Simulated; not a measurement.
Reactions of C4H15NSi2 (`CC(C)(C)N([SiH3])[SiH3]`).

Program: an electronic-structure code. Geometries: PBE0-D4/def2-TZVP. ΔE: electronic, gas phase. CCSD(T)/CBS adds triple-zeta CCSD(T) − MP2 to the extrapolated MP2 energy (def2 sets, frozen cores). This one scheme is used for every species, atoms too. Functionals use def2-TZVPP. Open shells (•) are unrestricted, without spin–orbit coupling. Spin–orbit coupling would lower the free atoms: a little for C, Si. For Ge outer-core shells are correlated without core-valence functions, so the limit isn't a true one: a few kJ/mol of doubt a bond, and 10 to 20 or more in all where bonds break to atoms. Scalar relativity is left out up to krypton. One conformer a species, not always the lowest.

| reaction | PBE-D4 (eV) | CCSD/CBS(def2) (eV) | PBE0-D4 (eV) | HF/CBS(def2) (eV) | CCSD(T)/CBS(def2) (eV) |
| --- | --- | --- | --- | --- | --- |
| `CC(C)(C)N([SiH3])[SiH3]` + `C#C` → `C#CC(C)(C)C` + `[SiH3]N[SiH3]` | -0.58 | -0.61 | -0.60 | -0.92 | -0.55 |
| `CC(C)(C)N([SiH3])[SiH3]` → 4 C• + 15 H• + N• + 2 Si• | 83.60 | 82.12 | 82.94 | 62.27 | 83.07 |
| `CC(C)(C)N([SiH3])[SiH3]` → `[SiH3]N[SiH3]` + `C=C(C)C` | 0.64 | 0.57 | 0.74 | -0.04 | 0.64 |
| `CC(C)(C)N([SiH3])[SiH3]` + `[CH3][GeH]([NH2])[F]` → `[CH3][GeH]([F])[NH]C(C)(C)C` + `[SiH3]N[SiH3]` | -0.09 | -0.17 | -0.10 | -0.33 | -0.14 |
| `CC(C)(C)N([SiH3])[SiH3]` → `C[C](C)C`• + `[SiH3][N][SiH3]`• | 3.64 | 3.85 | 3.72 | 2.09 | 4.04 |

Largest T1 diagnostic: 0.018, for `[SiH3][N][SiH3]`•.

Wall-clock times of runs on species here: PBE0-D4/def2-TZVP vibrational analysis (7 runs), 6 s to 2.8 min each. They ran on 2 to 4 threads of various AMD EPYC, Arm Neoverse and Intel Xeon processors (where recorded), plus one NVIDIA H100 GPU for one of the runs. Some shared hosts and GPUs; development build.
